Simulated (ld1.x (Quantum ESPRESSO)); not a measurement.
Plane-wave convergence, TM potential for radium

ld1.x (Quantum ESPRESSO) 7.5 input, shortened:

```
&input
   title='Ra', zed=88., rel=1, dft='PBE', iswitch=3,
   config='[Rn] 6d0 7s0 7p0'
 /
 &inputp
   pseudotype=2, tm=.true., lloc=2,
   nlcc=.true., new_core_ps=.true., rcore=1.35
 /
3
6S  1  0   2.00   0.00  1.70  1.70  0.0
6P  2  1   6.00   0.00  2.95  2.95  0.0
6D  3  2   0.00   0.00  3.55  3.55  0.0
 &test
   configts(1)='6s2 6p6 6d0 7s0 7p0'
 /
```

The pseudo-atom Hamiltonian at the reference potential is diagonalised in spherical Bessel functions j_l(qr) that vanish at 20 bohr, with q² up to the cutoff. All-electron valence levels (Ry): 6s -3.4724, 7s -0.9256, 6p -2.1064, 7p -0.6332, 6d -0.8580.

Problem. How do the lowest levels (Ry) of each channel move with the cutoff, and are there ghosts?

Solution.

| cutoff (Ry) | s #1 | s #2 | s #3 | p #1 | p #2 | d #1 | f #1 | f #2 | Σ f·Δε (mRy) |
| --- | --- | --- | --- | --- | --- | --- | --- | --- | --- |
| 8 | -3.2614 | -0.9942 | -0.4321 | -2.1013 | -0.6407 | -0.8578 | -0.3265 | -0.1830 | 452.2 |
| 12 | -3.3982 | -0.9943 | -0.4366 | -2.1042 | -0.6410 | -0.8580 | -0.3267 | -0.1831 | 161.3 |
| 21 | -3.4451 | -0.9944 | -0.4375 | -2.1063 | -0.6413 | -0.8580 | -0.3267 | -0.1831 | 55.2 |
| 30 | -3.4553 | -0.9944 | -0.4378 | -2.1064 | -0.6413 | -0.8580 | -0.3267 | -0.1831 | 34.2 |
| 40 | -3.4696 | -0.9944 | -0.4382 | -2.1064 | -0.6413 | -0.8580 | -0.3267 | -0.1831 | 5.5 |
| 50 | -3.4713 | -0.9944 | -0.4382 | -2.1064 | -0.6413 | -0.8580 | -0.3267 | -0.1831 | 2.1 |
| 70 | -3.4720 | -0.9944 | -0.4382 | -2.1064 | -0.6413 | -0.8580 | -0.3267 | -0.1831 | 0.8 |
| 90 | -3.4723 | -0.9944 | -0.4383 | -2.1064 | -0.6413 | -0.8580 | -0.3267 | -0.1831 | 0.1 |
| 400 | -3.4724 | -0.9944 | -0.4383 | -2.1064 | -0.6413 | -0.8580 | -0.3267 | -0.1831 | 0.0 |

Result: no extra level below or beside the all-electron valence levels (s, p, d, f tested); 10 mRy is reached at 40 Ry and 1 mRy at 70 Ry.

Its largest configuration-test error is +1628 meV.

Cost: the calculation behind this needed 1.8 s of wall time on one thread (processor not recorded).
